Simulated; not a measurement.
Reactions of BFH4OSi, SMILES `OB(F)[SiH3]`.

Gas-phase electronic energies from the program, PBE0-D4/def2-TZVP geometries. CBS: MP2 limit from def2 TZ/QZ plus the TZ coupled-cluster correction, frozen cores. This one scheme is used for every species. Functionals use def2-TZVPP. Elements past krypton have def2 core potentials. For Br, Ga, Sn outer-core shells are correlated without core-valence functions, which leaves a few kJ/mol of doubt a bond. Scalar relativity is left out up to krypton. One conformer a species, not always the lowest.

| reaction | CCSD(T)/CBS(def2) (kJ/mol) |
| --- | --- |
| `OB(F)[SiH3]` + CH₃OH → `COB(O)F` + SiH₄ | -152 |
| `OB(F)[SiH3]` + `[SiH3][Ga]([Cl])[Cl]` → `OB(F)[SiH2][SiH3]` + `[Cl][GaH][Cl]` | 21 |
| `OB(F)[SiH3]` + NH₃ → `NB(F)[SiH3]` + H₂O | ? |
| `OB(F)[SiH3]` + H₂ → `OBF` + SiH₄ | ? |
| `OB(F)[SiH3]` + `O[SiH](F)[SiH3]` → `F[SiH]([SiH3])O[SiH3]` + `OBF` | -130 |
| `OB(F)[SiH3]` + `OBOCF` → `OB([SiH3])OCF` + `OBF` | 4 |
| `OB(F)[SiH3]` + `C=N[SiH2]N` → `C=NB(O)F` + `N[SiH2][SiH3]` | -26 |
| `OB(F)[SiH3]` + NH₃ → `NB(O)F` + SiH₄ | -117 |
| `OB(F)[SiH3]` + `NC(S)O[SiH3]` → `OB(F)O[SiH3]` + `NC([SiH3])S` | ? |
| `OB(F)[SiH3]` + `C[CH2][Sn][Br]` → `FB([SiH3])Br` + `C[CH2][Sn][OH]` | 146 |

Problem. Fill in the missing values. (Best estimate.)

Solution. The program gave: `OB(F)[SiH3]` + NH₃ → `NB(F)[SiH3]` + H₂O: +11.6 kJ/mol; `OB(F)[SiH3]` + H₂ → `OBF` + SiH₄: -47.0 kJ/mol; `OB(F)[SiH3]` + `NC(S)O[SiH3]` → `OB(F)O[SiH3]` + `NC([SiH3])S`: -196.3 kJ/mol.

Largest T1 diagnostic: 0.016, for `C[CH2][Sn][OH]`.

Wall-clock times of runs on species here (2 to 12 atoms): PBE0-D4/def2-TZVPP single point (26 runs), 0.05 to 8.5 s each on 2 to 4 threads; PBE0-D4/def2-TZVP vibrational analysis (21 runs), 0.15 s to 5 min each on 2 to 4 threads, plus one NVIDIA H100 GPU for 2 of the runs. They ran on various AMD EPYC, Arm Neoverse and Intel Xeon processors (where recorded). Some hosts and some GPUs were shared, and the program was a development build.
